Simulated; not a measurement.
Results of a calculation; reference values are marked as such.
All-electron atom: Po XXIV in [Kr] 4d10 4f14 5s1 (the NIST ground configuration). Code: a radial shooting solver on a logarithmic mesh with Libxc functionals. Model: Dirac Kohn-Sham, relativistic LDA (MacDonald-Vosko exchange, VWN5 correlation), spin-unpolarised, spherical densities, finite nucleus; Fermi nuclear charge, rms radius 5.5628 fm.

Unscreened Slater integrals over Kohn-Sham orbitals (eV). Large and small components are both included.

integral,value
"F0(5s1/2,5s1/2)",33.274
"F0(5s1/2,4f7/2)",39.709
"G3(5s1/2,4f7/2)",4.9864
"F0(5s1/2,4f5/2)",39.804
"G3(5s1/2,4f5/2)",4.8864
"F0(5s1/2,4d5/2)",39.742
"G2(5s1/2,4d5/2)",4.7629
"F0(4f7/2,4f7/2)",60.013
"F2(4f7/2,4f7/2)",30.825
"F4(4f7/2,4f7/2)",19.869
"F6(4f7/2,4f7/2)",14.456
"F0(4f7/2,4f5/2)",60.371
"F2(4f7/2,4f5/2)",30.973
"F4(4f7/2,4f5/2)",19.956
"G2(4f7/2,4f5/2)",30.761
"G4(4f7/2,4f5/2)",19.827
"G6(4f7/2,4f5/2)",14.425
"F0(4f7/2,4d5/2)",59.308
"F2(4f7/2,4d5/2)",29.546
"F4(4f7/2,4d5/2)",19.155
"G1(4f7/2,4d5/2)",32.718
"G3(4f7/2,4d5/2)",21.630
"G5(4f7/2,4d5/2)",15.611
"F0(4f5/2,4f5/2)",60.737
"F2(4f5/2,4f5/2)",31.130
"F4(4f5/2,4f5/2)",20.052
"F0(4f5/2,4d5/2)",59.642
"F2(4f5/2,4d5/2)",29.609
"F4(4f5/2,4d5/2)",19.165
"G1(4f5/2,4d5/2)",32.547
"G3(4f5/2,4d5/2)",21.531
"G5(4f5/2,4d5/2)",15.542
"F0(4d5/2,4d5/2)",59.372
"F2(4d5/2,4d5/2)",30.277
"F4(4d5/2,4d5/2)",20.415

The calculation behind this took 0.13 s of wall time on one thread (processor not recorded).
